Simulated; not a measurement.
Reactions of `[SiH3][SiH]1CSS1`.

Isolated molecules relaxed with PBE0-D4/def2-TZVP; ΔE leaves out vibrations. CBS: MP2 limit from def2 TZ/QZ plus the TZ coupled-cluster correction, frozen cores. This one scheme is used for every species. Functionals use def2-TZVPP. B3LYP here is the variant with VWN-RPA as its local correlation; programs differ in this. def2 core potentials past Kr. For In outer-core shells are correlated without core-valence functions, which leaves a few kJ/mol of doubt a bond. Each species was taken in one conformer, which may not be the lowest. Close contacts that the SMILES don't draw, and that count in the energies: S···Si 2.66 Å in `[SiH3][SiH]1CSS1`; S···Si 2.66 Å in `C1[SiH2]SS1`.

| reaction | B3LYP-D4 (kJ/mol) | HF/CBS(def2) (kJ/mol) | r2SCAN-D4 (kJ/mol) | MP2/CBS(def2) (kJ/mol) | CCSD(T)/CBS(def2) (kJ/mol) |
| --- | --- | --- | --- | --- | --- |
| `[SiH3][SiH]1CSS1` + `NCCS` → `NCC([SiH3])S` + `C1[SiH2]SS1` | 12 | 8 | 13 | 2 | 8 |
| `[SiH3][SiH]1CSS1` + `[CH3][In]([NH2])[OH]` → `[CH3][In]([NH2])[O][SiH3]` + `C1[SiH2]SS1` | -105 | -142 | -102 | -113 | -108 |
| `[SiH3][SiH]1CSS1` + `C=C(O)F` → `C=C(F)O[SiH3]` + `C1[SiH2]SS1` | -79 | -110 | -74 | -86 | -80 |
| `[SiH3][SiH]1CSS1` + `B[Si](O)(F)Cl` → `B[Si](F)(Cl)O[SiH3]` + `C1[SiH2]SS1` | -98 | -134 | -91 | -103 | -99 |
| `[SiH3][SiH]1CSS1` + `[OH][Al]([O][SiH3])[O][SiH3]` → `[SiH3][O][Al]([O][SiH3])[O][SiH3]` + `C1[SiH2]SS1` | -103 | -144 | -98 | -107 | -103 |
| `[SiH3][SiH]1CSS1` + `CO[SiH2]S` → `CO[SiH2]S[SiH3]` + `C1[SiH2]SS1` | -61 | -71 | -62 | -74 | -65 |

Largest T1 diagnostic: 0.015, for `[CH3][In]([NH2])[OH]`.

Wall-clock times of runs on species here (7 to 16 atoms): PBE0-D4/def2-TZVPP single point (14 runs), 1.7 to 5.5 s each on 2 to 8 threads, plus one NVIDIA H100 GPU for 2 of the runs; PBE0-D4/def2-TZVP vibrational analysis (11 runs), 42 s to 4.2 min each on 2 to 8 threads, plus one NVIDIA H100 GPU for 3 of the runs. They ran on various AMD EPYC, Arm Neoverse and Intel Xeon processors (where recorded). Some hosts and some GPUs were shared, and the program was a development build.
